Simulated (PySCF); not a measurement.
**Finite-field polarisability of F²⁺ (fluorine, charge +2)**

[He] 2s2 2p3, high-spin 4S determinant. Calculation: PySCF 2.14, in x2c-QZVPPall with one added diffuse shell each of s, p, d, f type (8s5p4d3f1g, 73 functions); scalar relativity by spin-free X2C-1e. Frozen: 1s2. Energy changes in a uniform field (μhartree):

| axis | F (au) | HF | MP2 | CCSD | CCSD(T) |
| --- | --- | --- | --- | --- | --- |
| x | 0.013 | -107.038 | -102.670 | -102.728 | -102.717 |
| x | 0.026 | -428.146 | -410.692 | -410.926 | -410.883 |

Question: Derive α along x at CCSD(T) from the two fields.

Answer: With ΔE = −αF²/2 − γF⁴/24, α = −(16 ΔE(F) − ΔE(2F))/(6F²) = 1.216 bohr³.

Question: And the mean polarisability at each level?

Answer: HF 1.267, MP2 1.215, CCSD 1.216, CCSD(T) 1.216 bohr³.
